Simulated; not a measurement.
The numbers below are computed, except where a source is named.
The chlorine ion Cl+, configuration [Ne] 3s2 3p4.

Code: a radial shooting solver on a logarithmic mesh with Libxc functionals. Model: scalar-relativistic Kohn-Sham, PBE, spin-polarised, spherical densities, finite nucleus; open shells are filled with parallel spins first; Fermi nuclear charge, rms radius 3.3654 fm.

Energy parts (eV):
total: -12543.398
kinetic: 12600.725
electron-nucleus: -29725.381
Hartree: 5336.472
exchange-correlation: -755.214

Orbitals (lengths in bohr, moments of r in powers of bohr; <r^-3> diverges for s and p1/2; r(max) is where P^2 peaks):
orbital  occ.  eigenvalue (eV)   <1/r>   r(max)      <r>  <r^-3>
1s up       1        -2764.386   16.68  0.05947  0.09097       -
1s down     1        -2764.033   16.68  0.05946  0.09096       -
2s up       1        -265.5194   3.309   0.3616   0.4441       -
2s down     1        -265.1948   3.308   0.3618   0.4440       -
2p up       3        -204.5489   3.207   0.3015   0.4067   102.5
2p down     3        -204.0874   3.206   0.3018   0.4067   102.4
3s up       1         -33.0282  0.9287    1.268    1.485       -
3s down     1         -30.7685  0.9259    1.267    1.495       -
3p up       3         -20.2960  0.8011    1.388    1.692   8.763
3p down     1         -18.1849  0.7894    1.393    1.727   8.553

The highest occupied level is 3p down at -18.185 eV. For comparison, the ionisation energy in NIST's Atomic Spectra Database is 23.814 eV (measured). In exact Kohn-Sham theory the highest level is minus the ionisation energy, but local and semilocal functionals leave it too shallow, through self-interaction and a potential that decays too fast; potentials with the right tail come closer. The electron density at the nucleus is 3607 e/bohr^3 (large components only). The spin density at the nucleus is -0.1191 e/bohr^3 (1s -0.2654, 2s 0.1265, 3s 0.0198). Summed over all electrons, <r^2> = 20.52 bohr^2, which gives a Langevin (diamagnetic) susceptibility term of -16.2 x 10^-6 cm^3/mol.

The calculation behind this took 0.16 s (wall time) on one thread of Arm Neoverse N1. The host was shared with other jobs, which can slow a run.
